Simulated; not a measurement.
Worked example: GaH2Cl + SiH(CC)F2 → GaHCl + C2H2F2Si

Species: GaH2Cl `[Cl][GaH2]`, singlet; SiH(CC)F2, doublet; GaHCl `[Cl][GaH]`, doublet; C2H2F2Si `C#C[SiH](F)F`, singlet. A radical takes H: the energy is the difference in strength between the Ga–H bond broken and the C–H bond made.

Shapes, held fixed at every level: PBE0-D4/def2-TZVP. Programs: an electronic-structure code. The zero-point and thermal change to 298 K, harmonic and unscaled (PBE0-D4/def2-TZVP), is +8.1 kJ/mol.

At B2PLYP/def2-TZVPP; 1 Eh = 2625.50 kJ/mol:

```
  species   energy (Eh)
   GaH2Cl  -2385.810450
SiH(CC)F2   -565.797927
    GaHCl  -2385.182061
 C2H2F2Si   -566.518588
```

Problem. Work out ΔH(298 K) of the reaction at this level.

Solution. 
1. Products less reactants: (-2385.182061) + (-566.518588) − [(-2385.810450) + (-565.797927)] = -0.092272 Eh = -242.3 kJ/mol.
2. With the thermal change: -242.3 + (+8.1) = -234.2 kJ/mol.

Other levels give -248.8 (SPW92/def2-TZVPP) to -173.2 kJ/mol (HF/def2-TZVPP). No measured value is set beside it here. Spin contamination: SiH(CC)F2 (⟨S²⟩ up to 1.18). Open shells run unrestricted. Relativity is left out for Ga. Outer-core shells of Ga are correlated, in sets that cover them unevenly.

Time and hardware: 36 timed runs behind this (inputs of 3 to 7 atoms) needed 0.3 to 70 s of wall time each (median 5.3 s), on 2 to 4 threads of Arm Neoverse V2 (where recorded). Some hosts were shared, so the times are rough. The program was a development build.
